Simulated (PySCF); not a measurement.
Trends in electronic spectra. Method used: TDDFT CAM-B3LYP/def2-SVPD, vertical, gas phase, core orbitals frozen in the response in PySCF 2.14.0, density-fitted response routines. Geometries: GFN2-xTB; one conformer of each isolated species. Triplets are in the Tamm–Dancoff approximation. 'Strongest' means the level of largest summed f among the lowest 8 singlets; it needn't be the same kind of state in each.

Question: Rank by computed HOMO–LUMO gap, highest first.
A. `F[C@@H]1OCOC[C@@]1(F)Cl`
B. `[SiH3][Si@@H](P)C1CSC1`
C. `C[Si]1(C)CO[SiH2]O1`
D. `CC/C(C#N)=C/F`
E. `C(=C)/C(C(=C)F)=N\[H]`
F. `c1(nccnn1)Cl`
G. `C=C[C@H]1OCOC1=O`

Answer: A (10.99 eV), C (10.24 eV), G (9.64 eV), D (9.00 eV), B (8.48 eV), E (7.55 eV), F (7.40 eV).

| SMILES | gap (eV) | HOMO (eV) | f (strongest) | LUMO (eV) | f (S1) | α (au) | S1 mainly |
| --- | --- | --- | --- | --- | --- | --- | --- |
| F[C@@H]1OCOC[C@@]1(F)Cl | 10.99 | -9.97 | 0.05 | 1.01 | 0.001 | 67.8 | H→L (68%) |
| C[Si]1(C)CO[SiH2]O1 | 10.24 | -9.26 | 0.06 | 0.97 | 0.001 | 85.9 | H-1→L+1 (68%) |
| C=C[C@H]1OCOC1=O | 9.64 | -9.35 | 0.20 | 0.29 | 0.015 | 66.7 | H→L (33%) |
| CC/C(C#N)=C/F | 9.00 | -9.31 | 0.32 | -0.31 | 0.324 | 64.9 | H→L (92%) |
| [SiH3][Si@@H](P)C1CSC1 | 8.48 | -7.84 | 0.17 | 0.64 | 0.000 | 135.3 | H→L (79%) |
| [H]/N=C(\C=C)C(=C)F | 7.55 | -8.66 | 0.32 | -1.11 | 0.002 | 69.3 | H-1→L (97%) |
| Clc1nccnn1 | 7.40 | -8.79 | 0.23 | -1.39 | 0.005 | 66.3 | H→L (99%) |

H and L stand for HOMO and LUMO.

Timing: 7 timed runs behind this (TDDFT CAM-B3LYP/def2-SVPD; inputs of 9 to 18 atoms) took 33 s to 2.9 min of wall time each (median 44 s), on one thread of various Arm Neoverse and Intel Xeon processors (where recorded). Some hosts were shared with other jobs, which can slow a run.
